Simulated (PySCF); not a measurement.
# Unknown compound

Molecular formula: C5H10OSi. Simulated spectra:

1H NMR (400 MHz, computed): δ 7.04 (m, 1H), 1.78 (s, 3H), 1.74 (m, 1H), 1.70 (m, 1H), 1.64 (br s, 1H), 0.31 (s, 3H).

13C{1H} NMR (computed): δ 163.0 (C), 151.2 (CH), 30.0 (CH2), 21.1 (CH3), -2.0 (CH3).

PySCF calculation with NMR shieldings at PBE0/pcSseg-1/GIAO and structure optimised with GFN2-xTB; no solvent model, non-relativistic, rapidly exchanging positions averaged, one computed conformer.

δ = σ(ref) − σ, references computed at the same level: 1H (σref 31.72), 13C (σref 186.93) against TMS.

Which candidate is it?
A. CC1=CC[Si@]1(C)O
B. CC#CC[SiH2]OC
C. C=C/C=C\[SiH2]OC
D. C/C=C\C=C/O[SiH3]
E. C[C@@]12C[C@@H]1[C@H]2O[SiH3]

## Answers

A. 

- The formula gives 2 degrees of unsaturation (1 ring in the answer).
- 5 carbon signals for 5 carbons: no two carbons are equivalent.
- Carbon types of the structure: 1 × C, 1 × CH, 1 × CH2, 2 × CH3, leaving 1 H on heteroatoms.
- δC 163.0: fully substituted alkene carbon; the olefinic region.
- δC 151.2: alkene CH; as expected for a trigonal carbon in a double bond.
- δH 1.78: hydrogen on an allylic methyl carbon; allylic position.
- δH 1.74, 1.70: hydrogen on an allylic sp3 CH2 bonded to Si; allylic position.
- δH 1.64: hydrogen on an oxygen bonded to Si; exchangeable, gas-phase position.

The others: C=C/C=C\[SiH2]OC would give 7 signals for carbon-bound and other non-exchanging H, not 5; C[C@@]12C[C@@H]1[C@H]2O[SiH3] would give 6 signals for carbon-bound and other non-exchanging H, not 5; C/C=C\C=C/O[SiH3] would give 6 signals for carbon-bound and other non-exchanging H, not 5; CC#CC[SiH2]OC would give 4 signals for carbon-bound and other non-exchanging H, not 5.

Exchangeable OH/NH protons stand at their gas-phase positions; hydrogen bonding in a real sample shifts them, mostly to higher δ. Shifts are as computed. Against solution values, carbons near 30 ppm lie about +3 ppm off and those near 130 ppm about +5 ppm. Of 1211 compounds with measured shifts, 218 miss one by over three times the rms of a fit or turn the order of signals round; such compounds aren't used in these exercises. Multiplicities follow the n + 1 count of equivalent neighbours, as no J values were calculated; m marks all less simple cases, F and P coupling included.

Run times: 5 timed runs behind this (PBE0/pcSseg-1 NMR shielding; inputs of 17 atoms) took 24 to 47 s of wall time each (median 45 s), on one thread of Arm Neoverse N1 or Intel Xeon at 2.7 GHz (where recorded). Some hosts were shared with other jobs.
